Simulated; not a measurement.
Reactions of BFH5NSi, SMILES `NB(F)[SiH3]`.

Computed with an electronic-structure code on PBE0-D4/def2-TZVP structures; ΔE is electronic, products minus reactants. CCSD(T)/CBS is the MP2 limit (def2-TZVPP, def2-QZVPP) plus CCSD(T) − MP2 in def2-TZVPP, frozen cores. This one scheme is used for every species. DFT in def2-TZVPP. For Ge outer-core shells are correlated without core-valence functions, which leaves a few kJ/mol of doubt a bond. Scalar relativity is left out up to krypton. Each species was taken in one conformer, which may not be the lowest.

```tsv
reaction	r2SCAN-D4 (kJ/mol)	MP2/CBS(def2) (kJ/mol)	B2PLYP (kJ/mol)	ωB97M-V (kJ/mol)	CCSD(T)/CBS(def2) (kJ/mol)
`NB(F)[SiH3]` + `C[SiH](F)Cl` → `NBF` + `F[SiH](Cl)C[SiH3]`	-19	-31	-22	-25	-24
`NB(F)[SiH3]` + `CC1BN1` → `CB(F)[SiH3]` + `NC1BN1`	142	148	145	144	145
`NB(F)[SiH3]` + `BC[SiH](O)F` → `BCB(N)[SiH3]` + `O[SiH](F)F`	-21	-31	-21	-20	-27
`NB(F)[SiH3]` + `[BH2][AlH][OH]` → `[BH2][AlH][O][SiH3]` + `NBF`	-124	-137	-134	-130	-130
`NB(F)[SiH3]` + HCl → `NB(F)Cl` + SiH₄	-106	-111	-108	-108	-102
`NB(F)[SiH3]` + `N=[C](N)[GeH3]` → `N[B]([SiH3])[GeH3]` + `N=C(N)F`	123	140	135	128	134
`NB(F)[SiH3]` → `N[SiH2]BF`	110	101	105	106	102
`NB(F)[SiH3]` + `BC(F)CC` → `BC(F)C[SiH3]` + `CB(N)F`	-69	-74	-65	-70	-65
`NB(F)[SiH3]` + `C[SiH2]O` → `C[SiH2]OB(N)F` + SiH₄	-147	-150	-151	-150	-147
`NB(F)[SiH3]` + `C[O][Al]([NH2])[Cl]` → `C[O][Al]([NH2])[SiH3]` + `NB(F)Cl`	52	60	56	56	57
```

Largest T1 diagnostic: 0.013, for `BCB(N)[SiH3]`.

Wall-clock times of runs on species here (2 to 14 atoms): PBE0-D4/def2-TZVPP single point (26 runs), 0.2 to 6.5 s each on 2 to 4 threads, plus one NVIDIA H100 GPU for one of the runs; PBE0-D4/def2-TZVP vibrational analysis (19 runs), 1.5 s to 5.4 min each on 2 to 4 threads. They ran on various AMD EPYC, Arm Neoverse and Intel Xeon processors (where recorded). Some hosts and some GPUs were shared with other jobs. The program was a development build.
